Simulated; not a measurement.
The numbers below are computed, except where a source is named.
Excited configurations of the astatine ion At19+: one electron is placed in a higher orbital outside [Kr] 4d10 4f14 5s2 5p3. The ground configuration is [Kr] 4d10 4f14 5s2 5p4. Code: a radial shooting solver on a logarithmic mesh with Libxc functionals. Model: Dirac Kohn-Sham, LDA (Slater exchange, Perdew-Wang correlation), spin-unpolarised, spherical densities, finite nucleus; open shells fill j = l - 1/2 first; Fermi nuclear charge, rms radius 5.5391 fm. Excitation = E - E(ground); binding = E(ion) - E, where the ion is the core of charge +20; n* = 20/sqrt(2 binding) in atomic units. These energies are relativistic, and a one-electron ion of charge +20 with no core already has n* below n in this formula (Dirac formula, point nucleus: 5d3/2 4.996, 5f5/2 4.998, 6s1/2 5.991, 6p1/2 5.991, 6d3/2 5.996, 6f5/2 5.998, 7p1/2 6.990, 7f5/2 6.998).

outer orbital  excitation (eV)  binding (eV)     n*  eigenvalue (eV)  <r> (bohr)
5d3/2                   80.001        414.59  3.623          -401.80      0.8847
5f5/2                   181.39        313.20  4.168          -302.23       1.020
6s1/2                   171.50        323.09  4.104          -314.95       1.288
6p1/2                   194.26        300.33  4.257          -292.60       1.340
6d3/2                   246.52        248.07  4.684          -241.54       1.531
6f5/2                   293.35        201.24  5.200          -195.63       1.748
7p1/2                   298.97        195.62  5.274          -191.01       2.065
7f5/2                   353.22        141.37  6.205          -137.76       2.607

The Delta-SCF ionisation energy is 494.59 eV (NIST Atomic Spectra Database: 510 eV, theoretical). Self-interaction in the functional shifts the binding energies and quantum defects, so they are the method's values and not measured ones. Spin polarisation and multiplet splitting are left out, so open shells lie too high by an amount that depends on their filling.

Beside tabulated values, note that spin-unpolarised runs miss the spin-polarisation part of the exchange energy of open shells.

Time and hardware: 10 timed runs behind this needed 0.13 to 0.14 s of wall time each (median 0.14 s), on one thread (processor not recorded).
